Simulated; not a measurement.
All-electron atom: Nb I in [Kr] 4d4 5s0.5 5p0.5 (fractional occupations, a model configuration).

Calculated with a radial shooting solver on a logarithmic mesh with Libxc functionals: Dirac Kohn-Sham, Wu-Cohen GGA, spin-unpolarised, spherical densities, finite nucleus; open shells fill j = l - 1/2 first; Fermi nuclear charge, rms radius 4.324 fm.

Energy parts (hartree):
part                       energy
total                 -3819.41035
kinetic                3953.51054
electron-nucleus      -9224.00750
Hartree                1569.32781
exchange-correlation   -118.24121

Orbitals (lengths in bohr, moments of r in powers of bohr):
| orbital | occ. | eigenvalue (hartree) | <r^2> | <1/r> | small-component weight |
|---|---|---|---|---|---|
| 1s1/2 | 2 | -690.7607 | 0.001758 | 42.39 | 2.23e-02 |
| 2s1/2 | 2 | -96.61267 | 0.02940 | 9.623 | 4.55e-03 |
| 2p1/2 | 2 | -88.68879 | 0.02224 | 9.601 | 4.56e-03 |
| 2p3/2 | 4 | -85.16843 | 0.02362 | 9.164 | 4.42e-03 |
| 3s1/2 | 2 | -16.12533 | 0.2253 | 3.274 | 1.20e-03 |
| 3p1/2 | 2 | -13.13999 | 0.2245 | 3.171 | 1.15e-03 |
| 3p3/2 | 4 | -12.56973 | 0.2351 | 3.066 | 1.11e-03 |
| 3d3/2 | 4 | -7.28934 | 0.2243 | 2.871 | 9.93e-04 |
| 3d5/2 | 6 | -7.18319 | 0.2278 | 2.844 | 9.81e-04 |
| 4s1/2 | 2 | -2.16177 | 1.525 | 1.177 | 2.62e-04 |
| 4p1/2 | 2 | -1.33835 | 1.890 | 1.052 | 2.16e-04 |
| 4p3/2 | 4 | -1.26087 | 1.986 | 1.022 | 2.07e-04 |
| 4d3/2 | 4 | -0.13324 | 5.971 | 0.6373 | 8.81e-05 |
| 4d5/2 | 0 | -0.12749 | 6.165 | 0.6283 | 8.60e-05 |
| 5s1/2 | 0.5 | -0.16132 | 15.36 | 0.3500 | 2.83e-05 |
| 5p1/2 | 0.5 | -0.05294 | 31.86 | 0.2467 | 1.37e-05 |
| 5p3/2 | 0 | -0.04938 | 33.96 | 0.2388 | 1.29e-05 |

The highest occupied level is 5p1/2 at -1.441 eV. The configuration is held as typed, so some empty levels lie below it. Summed over all electrons, <r^2> = 66.58 bohr^2, which gives a Langevin (diamagnetic) susceptibility term of -52.7 x 10^-6 cm^3/mol.

The run behind this took 0.18 s on one thread (processor not recorded).
